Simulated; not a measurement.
Reactions of C2H10BNSi, SMILES `CNB(C)[SiH3]`.

Computed with an electronic-structure code on PBE0-D4/def2-TZVP structures; ΔE is electronic, products minus reactants. CBS: MP2 limit from def2 TZ/QZ plus the TZ coupled-cluster correction, frozen cores. This one scheme is used for every species. Open shells (•) are unrestricted, without spin–orbit coupling. def2 core potentials past Kr. For Sn, Te outer-core shells are correlated without core-valence functions, which leaves a few kJ/mol of doubt a bond. Each species was taken in one conformer, which may not be the lowest.

Problem. Order these by ΔE at CCSD(T)/CBS, lowest first. (Estimate.)
A. `CNB(C)[SiH3]` + H₂Te → `[SiH3][TeH]` + `CBNC`
B. `CNB(C)[SiH3]` → `BN([SiH3])CC`
C. `CNB(C)[SiH3]` + `C[NH][SnH2][OH]` → `C[N](C)[SnH2][OH]` + `CB(N)[SiH3]`
D. `CNB(C)[SiH3]` → `CNB[SiH3]` + `[CH2]` (triplet)
E. `CNB(C)[SiH3]` → `C[B][SiH3]`• + `C[NH]`•
F. `CNB(C)[SiH3]` + NH₃ → `CNB(C)N` + SiH₄
G. `CNB(C)[SiH3]` → `CBN[SiH2]C`

Solution. G (-136.2 kJ/mol), F (-96.2 kJ/mol), A (-79.3 kJ/mol), B (-18.8 kJ/mol), C (-5.3 kJ/mol), D (+473.1 kJ/mol), E (+568.0 kJ/mol).

Largest T1 diagnostic: 0.014, for `C[B][SiH3]`•.

Wall times of runs on species here: PBE0-D4/def2-TZVP vibrational analysis (13 runs), 1.5 s to 7.2 min each. They ran on 2 to 4 threads of various AMD EPYC and Arm Neoverse processors (where recorded). Some shared hosts; development build.
